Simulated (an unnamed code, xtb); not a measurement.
One start, two levels: [Ti(OH)4]+, ligands placed rigidly round Ti1: trigonal monopyramidal.

```xyz
9

Ti    -0.0567    -0.2825    -0.4074
O      0.4758     0.8463     0.7807
H      0.2900     1.1790     1.6604
O     -0.1479     0.9881    -1.5737
H     -0.8654     1.6012    -1.7595
O     -1.4429    -0.6632     0.5755
H     -1.8549    -1.5324     0.6106
O      1.4202    -1.1822    -0.2146
H      2.1816    -0.9541     0.3280
```
Charge +1, spin multiplicity 2.

With GFN2-xTB as run in xtb the first stationary point (minimum) lies 79.2 kJ/mol below the start; the intended bonds are there, in a shape that is tetrahedral; point group Td.

**Question.** What does PBE0/def2-TZVP, unrestricted (unnamed code) give from the same start?

**Answer.** The same connectivity: the first stationary point (minimum) lies 138.2 kJ/mol below the start; the intended bonds are there, in a shape that is four-coordinate with largest angles of 118° and 114°; point group Cs.
Bonds (Å): Ti1–O2 1.879, Ti1–O4 1.879, Ti1–O6 1.732, Ti1–O8 1.722, O2–H3 0.971, O4–H5 0.971, O6–H7 0.963, O8–H9 0.962; angles (°): O2–Ti1–O4 77.1, O2–Ti1–O6 113.6, O2–Ti1–O8 114.2, O4–Ti1–O6 113.6, O4–Ti1–O8 114.2, O6–Ti1–O8 117.5, Ti1–O2–H3 132.6, Ti1–O4–H5 132.7, Ti1–O6–H7 151.8, Ti1–O8–H9 176.1. The multiplicity was held at 2; other spin states were not compared, and one may lie lower.
GFN2-xTB: This xTB method has no spin polarisation; the multiplicity only sets the occupations.
PBE0: Another start of this set ends 7.45 kJ/mol lower at this level (four-coordinate with largest angles of 119° and 116°; that end against this one: sorted bond angles differing by up to 14°; C2).
PBE0: <S²> = 0.78. Bonds are judged by distance (1.2 times the sum of covalent radii, 1.32 for bridging hydrogen, 1.5 where pieces are held stiffly; atoms across a flat four-ring of two O, N, S or halogen bridges, and doubly bridged s-block atoms, are not joined).
